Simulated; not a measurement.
Molecule: C3H8S (charge 0, singlet). SMILES: CCCS
Structure (B3LYP-D3(BJ)/def2-TZVP minimum search):
```xyz
12

C     -2.4057     0.1959    -0.1095
C     -0.9818     0.3628     0.4177
C      0.0462    -0.3022    -0.4884
S      1.7678    -0.2020     0.1171
H     -2.6783    -0.8597    -0.1806
H     -3.1274     0.6822     0.5488
H     -2.5142     0.6342    -1.1043
H     -0.7434     1.4264     0.5089
H     -0.8972    -0.0589     1.4217
H     -0.0003     0.1052    -1.4992
H     -0.1489    -1.3738    -0.5657
H      1.8724     1.1370     0.0777
```
Charge 0, spin multiplicity 1.

Wanted: vertical triplet-singlet gap (E(triplet) - E(singlet); each state is the SCF solution reached for its spin), in eV. Correlated levels leave the core frozen unless marked. UHF or UKS for open shells. Spin-orbit coupling is left out. Non-relativistic. 

```json
[
 {"level": "PBE/def2-TZVPD", "program": "unnamed code", "vertical triplet-singlet gap (eV)": "4.78"},
 {"level": "r2SCAN/def2-TZVPD", "program": "unnamed code", "vertical triplet-singlet gap (eV)": "4.84"},
 {"level": "wB97M-V/def2-TZVPD", "program": "unnamed code", "vertical triplet-singlet gap (eV)": "5.21"},
 {"level": "B2PLYP/def2-TZVPD", "program": "unnamed code", "vertical triplet-singlet gap (eV)": "5.06"},
 {"level": "MP2/aug-cc-pV(D+d)Z", "program": "unnamed code", "vertical triplet-singlet gap (eV)": "5.23"},
 {"level": "RI-MP2/aug-cc-pV(T+d)Z", "program": "unnamed code", "vertical triplet-singlet gap (eV)": "5.25"},
 {"level": "SCS-MP2/aug-cc-pV(D+d)Z", "program": "unnamed code", "vertical triplet-singlet gap (eV)": "5.32"},
 {"level": "CCSD/aug-cc-pV(D+d)Z", "program": "unnamed code", "vertical triplet-singlet gap (eV)": "5.13"},
 {"level": "CCSD(T)/aug-cc-pV(D+d)Z", "program": "unnamed code", "vertical triplet-singlet gap (eV)": "5.12"}
]
```
